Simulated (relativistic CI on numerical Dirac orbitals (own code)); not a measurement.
## What each ingredient does to the levels of Og16+

Base calculation: Dirac-Coulomb-Breit CI, separate exchange-only KLI orbitals for each configuration, a model potential for QED, unscaled Slater integrals.

CI space (outside the closed core [Xe] 4f14 5d10 5f14 6s2): 6p⁶6d², 6p⁶6d7s, 6p⁶6d6f, 6p⁶7s², 6p⁵6d³, 6p⁶5g², 6p⁶6f², 6p⁶6d5g, 6p⁶6d7p, 6p⁶5g7s, 6p⁶7s7p, 6p⁶6f7s, 6p⁶6d6g, 6p⁵6d²6f, 6p⁶5g7p. Double excitations out of closed p, d and f shells are left out; levels of such configurations are missing from the list, as are those of other unlisted configurations, and high levels can miss mixing partners. These lack a partner that the ground configuration has and come out too high: 6p⁵6d²6f.

The lowest level and the first level of each name with at least 55 % of one term (blank where a level has no safe partner in the second run):

```
       Level  Base (cm⁻¹)  Shift (cm⁻¹)
  6p⁶6d² ³F2            0             0
  6p⁶6d² ³P0        28661            -4
  6p⁶6d² ³F3        71786          -122
  6p⁶6d² ¹G4        89452          -124
  6p⁶6d² ³P1        89952          -122
  6p⁶6d² ³F4       154539          -242
  6p⁶6d² ¹S0       197107          -249
 6p⁶6d7s ³D1       338235         -2115
 6p⁶6d7s ³D2       344214         -2111
 6p⁶6d7s ³D3       414968         -2239
 6p⁶6d7s ¹D2       427219         -2228
6p⁶6d7p ³F°2       503538          -720
 6p⁵6d³ ⁵D°0       548061         +1129
 6p⁶6d5g ³G3       659090          +198
 6p⁶6d5g ³H4       660334          +191
 6p⁶6d5g ³I6       676798          +151
6p⁶6d6f ³H°4       679751           +20
  6p⁶7s² ¹S0       684977         -4238
```

At this charge energies of transitions that change n are usually good to better than 1 %, and those within a shell (Δn = 0) to a few per cent. Terms inside the open d or f shell come out 10 to 20 % too wide with unscaled integrals.

One thing was changed in a second run, which moved the levels as shown. Which?
A. configuration mixing switched off
B. Breit term removed
C. one mean potential for all configurations
D. QED terms removed

D. QED terms removed. QED shifts follow the density of s (and p1/2) electrons at the nucleus, so configurations move by their count of such electrons; where none moves, the smaller shifts of p3/2 electrons and of j = l + 1/2 against j = l − 1/2 set the pattern.

LS names give the leading component of a level, which can be under half, so a name can repeat, a term be missing and a line seem to break the LS rules.

Run times: of two timed runs behind this, the shorter took 2.9 s of wall time and the longer 3.5 s, on one thread of Arm Neoverse N1. The hosts were shared with other jobs.
